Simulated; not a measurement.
Question: These are the eigenvalues of the occupied orbitals of an atom or ion with whole-number occupations (hartree). Method: scalar-relativistic Kohn-Sham, SCAN, spin-polarised, spherical densities, finite nucleus; meta-GGA in the generalised Kohn-Sham scheme; Fermi nuclear charge, rms radius of each element as measured or else 0.836 A^(1/3) + 0.57 fm; computed with a radial shooting solver on a logarithmic mesh with Libxc functionals.

| orbital | eigenvalue |
|---|---|
| 1s up | -7992.228 |
| 1s down | -7992.227 |
| 2s up | -1667.253 |
| 2s down | -1667.252 |
| 2p up | -1208.377 |
| 2p down | -1208.377 |
| 3s up | -452.8977 |
| 3s down | -452.8972 |
| 3p up | -331.0712 |
| 3p down | -331.0708 |
| 3d up | -263.9070 |
| 3d down | -263.9066 |
| 4s up | -133.1238 |
| 4s down | -133.1233 |
| 4p up | -93.77199 |
| 4p down | -93.77167 |
| 4d up | -68.17181 |
| 4d down | -68.17139 |
| 4f up | -45.36609 |
| 4f down | -45.36558 |
| 5s up | -36.46923 |
| 5s down | -36.46922 |
| 5p down | -23.27834 |
| 5p up | -23.27717 |
| 5d down | -13.75624 |
| 5d up | -13.75521 |
| 6s down | -7.54410 |
| 6s up | -7.54009 |
| 5f up | -5.17808 |
| 5f down | -5.17765 |
| 6p down | -3.80411 |
| 6p up | -3.79697 |
| 6d down | -1.15971 |
| 6d up | -1.15793 |
| 7s up | -0.91399 |
| 7s down | -0.89268 |
| 7p up | -0.25239 |
| 7p down | -0.21847 |

Which element is it, and in what charge state? The configuration may be excited.

Answer: Z = 117, tennessine, charge 0: Ts in [Rn] 5f14 6d(up 5, down 5) 7s2 7p5. The list shows which subshells hold electrons but not how many an open one holds; the 1s level, -7992.2 hartree, gives Z - s = 126.4 by -(Z - s)^2/2, which with screening and relativity narrows Z to a few neighbours, and the depths of the outer levels then fix element, charge and occupations together.

Run time: the calculation behind this needed 0.65 s of wall time on one thread (processor not recorded).
